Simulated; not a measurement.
The uranium ion U4+, configuration [Rn] 5f1.5 7p0.5 (fractional occupations, a model configuration). All-electron calculation, scalar-relativistic Kohn-Sham, HCTH/407, spin-polarised, spherical densities, point nucleus; open shells are filled with parallel spins first (spin-orbit coupling, left out, can overturn this in heavy ions). Program: a radial shooting solver on a logarithmic mesh with Libxc functionals.

Normalised radial functions P(r) = r R(r), r in bohr:

```
   r/bohr * 5d down, o 6p up, + 5f down (the largest magnitude, 1.19, reaches the edge; | marks zero, & curves that meet)
   0.0031                             &
 0.004235                             &o
 0.005786                             &o
 0.007968                             &o
  0.01089                             & o
  0.01499                             +* o
  0.02048                             +*  o
  0.02798                             +  *o
  0.03853                             +  o *
  0.05264                             |&      *
  0.07249                           o | +        *
  0.09903                        o    |   +      *
   0.1353                         o   |    * +
   0.1863                      *      | o       +
   0.2545              *              |       o  +
   0.3505                  *          |   o +
   0.4789                     o    +  |       *
   0.6542               +  o          |                        *
   0.9009        +                    |o                         *
    1.231         +                   |               *o
    1.695              +              |     *              o
    2.316                     +       |*           o
    3.163                          +  *   o
    4.357                            +*o
    5.952                             &
    8.196                             &
     11.2                             &
```

5d down: eigenvalue -142.46 eV, 2 radial nodes at r = 0.156, 0.426 bohr, <r> = 0.874 bohr, 90 % of the charge inside 1.27 bohr. 6p up: eigenvalue -61.797 eV, 4 radial nodes at r = 0.0595, 0.169, 0.389, 0.880 bohr, <r> = 1.69 bohr, 90 % of the charge inside 2.39 bohr. 5f down (empty): eigenvalue -43.583 eV, 1 radial node at r = 0.436 bohr, <r> = 1.29 bohr, 90 % of the charge inside 2.01 bohr.

Run time: the run behind this took 0.4 s of wall time on one thread (processor not recorded).
